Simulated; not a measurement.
Calculated with an electronic-structure code (gas phase, PBE0-D4/def2-TZVP geometries, no zero-point term in ΔE). CBS: MP2 limit from def2 TZ/QZ plus the TZ coupled-cluster correction, frozen cores. Functionals use def2-TZVPP. B3LYP here is the variant with VWN-RPA as its local correlation; programs differ in this. Elements past krypton have def2 core potentials. For Se, Sn outer-core shells are correlated without core-valence functions, which leaves a few kJ/mol of doubt a bond. Scalar relativity is left out up to krypton. One conformer a species, not always the lowest.

Consider the formal exchange of groups at the Se–Sn bond: `C[Se][SnH2][Cl]` + `B1CO1` → `C[Se]B1CO1` + `[Cl][SnH3]`.

(1) Is it downhill or uphill in electronic energy at CCSD(T)/CBS, and by how much? (Best estimate.)

(2) What do these levels give: PBE-D4, r2SCAN-D4, PBE0-D4, B3LYP-D4, ωB97M-V, PBE0, B3LYP, MP2/def2-TZVPP, SCS-MP2/def2-TZVPP, HF/def2-QZVPP, HF/CBS(def2), MP2/CBS(def2)? (Estimate.)

Largest T1 diagnostic among the species: 0.016.

Answers

(1) Computed: Uphill: ΔE = +5.7 kcal/mol.

(2) Computed: PBE-D4 3.4, r2SCAN-D4 3.3, PBE0-D4 3.5, B3LYP-D4 5.0, ωB97M-V 4.2, PBE0 3.0, B3LYP 4.1, MP2/def2-TZVPP 3.3, SCS-MP2/def2-TZVPP 3.4, HF/def2-QZVPP 5.4, HF/CBS(def2) 5.5, MP2/CBS(def2) 6.7 kcal/mol.

In def2-TZVPP, CCSD(T) changes the Hartree–Fock value by −2.6 kcal/mol (the triples alone add −0.2 kcal/mol) and MP2 changes it by −1.7 kcal/mol. The D4 term adds +0.9 kcal/mol with B3LYP and +0.5 kcal/mol with PBE0; it sums over pairs of atoms, weighted by their polarisabilities, and B3LYP, whose exchange is more repulsive, gets the larger term.

Wall times of runs on species here (5 to 10 atoms): PBE-D4/def2-TZVPP single point (4 runs), 1.1 to 2.9 s each; r2SCAN-D4/def2-TZVPP single point (4 runs), 1.9 to 6.5 s each; MP2/def2-QZVPP single point (4 runs), 4.4 to 29 s each; CCSD(T)/def2-TZVPP single point (4 runs), 5.5 s to 4.7 min each. They ran on 2 to 4 threads of Arm Neoverse V1 or Arm Neoverse V2 (where recorded). Some hosts were shared with other jobs. The program was a development build.
